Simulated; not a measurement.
Values are calculated unless marked as measured or tabulated.
All-electron atom: Md3+ in [Rn] 5f12. Code: a radial shooting solver on a logarithmic mesh with Libxc functionals. Model: scalar-relativistic Kohn-Sham, TASK exchange with Perdew-Wang LDA correlation, spin-polarised, spherical densities, finite nucleus; open shells are filled with parallel spins first (spin-orbit coupling, left out, can overturn this in heavy ions); meta-GGA in the generalised Kohn-Sham scheme; Fermi nuclear charge, rms radius 5.89 fm (estimated from 0.836 A^(1/3) + 0.57 fm).

Normalised radial functions P(r) = r R(r), r in bohr:

r	6s up
0.001272	0.1081
0.001752	0.1256
0.002393	0.1413
0.003269	0.1525
0.004466	0.1543
0.006102	0.1401
0.008336	0.1020
0.01139	0.0342
0.01568	-0.0636
0.02142	-0.1653
0.02927	-0.2253
0.03999	-0.1788
0.05463	0.0060
0.07463	0.2423
0.102	0.2995
0.1404	-0.0045
0.1918	-0.3929
0.2621	-0.2858
0.358	0.3427
0.4891	0.5958
0.6682	-0.0804
0.9128	-0.9235
1.257	-1.0456
1.717	-0.6071
2.346	-0.1986
3.205	-0.0314
4.379	-0.0020
5.982	0.0000
8.173	0.0000

6s up: eigenvalue -95.863 eV, 5 radial nodes at r = 0.0129, 0.0542, 0.140, 0.305, 0.651 bohr, <r> = 1.22 bohr, 90 % of the charge inside 1.73 bohr.

Empty levels of this run are not shown, since the potential may be unsettled where no density lies.

Cost: the calculation behind this needed 0.27 s on one thread (processor not recorded).
